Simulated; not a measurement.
A set of 12 reactions (ligand exchange), with CCSD(T)/CBS values in kJ/mol:

| reaction | ΔE |
| --- | --- |
| `COB(C)O[SiH3]` + `C=N[SiH2]N` → `C=N[SiH2]N[SiH3]` + `COB(C)O` | 33.1 |
| `BNC(F)S` + `O[SiH](S)Cl` → `BO[SiH](S)Cl` + `NC(F)S` | 8.0 |
| `C[SiH2]/C(F)=C\F` + PH₃ → `C[SiH2]P` + `F/C=C/F` | -17.4 |
| `N=C([SiH3])BO` + `OBF` → `OBOBF` + `N=C[SiH3]` | -98.7 |
| `[OH][Al]([Br])[Br]` + H₂S → `[SH][Al]([Br])[Br]` + H₂O | 17.8 |
| `B[NH][GeH3]` + `N[SiH2][SiH3]` → `BN[SiH2][SiH3]` + `[NH2][GeH3]` | 7.6 |
| `BNC(C)C` + `CBNC` → `BN(C)BC` + `CC(C)N` | 52.8 |
| `[SiH3]CC[SiH3]` + `[OH][In]([SH])[Br]` → `[SiH3][O][In]([SH])[Br]` + `CC[SiH3]` | -110.6 |
| `BO[SiH2]S[SiH3]` + `OC[SiH2]Br` → `BOC[SiH2]Br` + `O[SiH2]S[SiH3]` | -13.2 |
| `[CH3][AlH][S][SiH3]` + CH₃SH → `[CH3][AlH][S]C` + `[SiH3]S` | 15.8 |
| `N[CH]([AsH2])[InH2]` + CH₃OH → `CO[AsH2]` + `N[CH2][InH2]` | 5.9 |
| `B[SiH](Cl)[SnH3]` + `[OH][GaH2]` → `B[O][GaH2]` + `Cl[SiH2][SnH3]` | -142.7 |

Gas-phase electronic energies from the program, PBE0-D4/def2-TZVP geometries. CBS: MP2 limit from def2 TZ/QZ plus the TZ coupled-cluster correction, frozen cores. This one scheme is used for every species. Double bonds are as drawn, so ΔE can hold a change between cis and trans. DFT in def2-TZVPP. B3LYP here is the variant with VWN-RPA as its local correlation; programs differ in this. Elements past krypton have def2 core potentials. For As, Br, Ga, Ge, In, Sn outer-core shells are correlated without core-valence functions, which leaves a few kJ/mol of doubt a bond. Scalar relativity is left out up to krypton. Each species was taken in one conformer, which may not be the lowest.

(1) Give the mean, mean absolute and largest difference (level minus CCSD(T)/CBS, kJ/mol) for: PBE-D4, r2SCAN-D4, PBE0-D4, B3LYP-D4, B2PLYP, PBE, PBE0, HF/def2-TZVPP, SCS-MP2/def2-TZVPP, CCSD/def2-TZVPP, HF/def2-QZVPP, MP2/def2-QZVPP, SCS-MP2/def2-QZVPP, MP2/CBS(def2). (An estimate is asked.)

The largest T1 diagnostic in the set is 0.016, for `B[O][GaH2]` (customary mark 0.02).

CCSD(T)/CBS is a level of theory with its own doubt, and the functionals carry their triple-zeta basis error, so these figures describe this set and don't rank the functionals.

## Answers

(1) The calculation gave: 
```csv
level,mean,mean absolute,largest
PBE-D4,4.1,7.5,27.8
r2SCAN-D4,1.1,2.8,9.1
PBE0-D4,1.2,4.4,11.2
B3LYP-D4,-1.2,4.3,-12.5
B2PLYP,-2.0,5.3,-14.8
PBE,3.3,7.3,23.9
PBE0,0.5,4.1,10.5
HF/def2-TZVPP,-13.5,18.1,-86.3
SCS-MP2/def2-TZVPP,-2.1,4.3,-15.7
CCSD/def2-TZVPP,-2.3,4.1,-18.2
HF/def2-QZVPP,-13.9,18.9,-87.4
MP2/def2-QZVPP,0.3,1.1,3.3
SCS-MP2/def2-QZVPP,-2.2,3.8,-13.8
MP2/CBS(def2),0.6,1.8,6.0
```

Wall-clock times of runs on species here (3 to 15 atoms): PBE-D4/def2-TZVPP single point (48 runs), 0.2 to 15 s each on 2 to 4 threads, plus one NVIDIA H100 GPU for one of the runs; r2SCAN-D4/def2-TZVPP single point (48 runs), 0.45 to 17 s each on 2 to 4 threads, plus one NVIDIA H100 GPU for one of the runs; MP2/def2-QZVPP single point (38 runs), 4.3 to 40 s each on 2 to 4 threads, plus one NVIDIA H100 GPU for 2 of the runs; PBE0-D4/def2-TZVP vibrational analysis (35 runs), 0.8 s to 4.1 min each on 2 to 4 threads. They ran on various AMD EPYC, Arm Neoverse and Intel Xeon processors (where recorded). Some hosts and some GPUs were shared, and the program was a development build.
